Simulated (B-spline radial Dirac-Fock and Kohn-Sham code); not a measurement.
Calculated with an atomic code on a B-spline grid, using ΔSCF Dirac-Fock with Breit, self-energy and vacuum polarisation, finite nucleus, configuration average. Free atoms and ions in their tabulated ground configurations, energies from the vacuum level.

**Question.** Order these levels by binding energy, lowest first.
A. Db⁴⁺ 3d5/2
B. Bh 3d3/2
C. Fr⁷⁺ 3p1/2
D. Ds⁵⁺ 3p3/2
E. Dy⁵⁺ 2p3/2
F. Pu⁷⁺ 3p3/2

**Answer.** C (4415.9 eV), F (4678.5 eV), A (5201.9 eV), B (5799.3 eV), D (7119.5 eV), E (7870.6 eV).

**Question.** Order these levels by binding energy, lowest first.
A. Es⁶⁺ 3s
B. Sg⁺ 3p3/2
C. I²⁺ 2p1/2
D. Rh⁷⁺ 2p1/2
E. Sg²⁺ 3p1/2
F. Ra⁷⁺ 3d3/2

**Answer.** D (3282.9 eV), F (3343.0 eV), C (4883.7 eV), B (6376.1 eV), A (7089.7 eV), E (8277.5 eV).
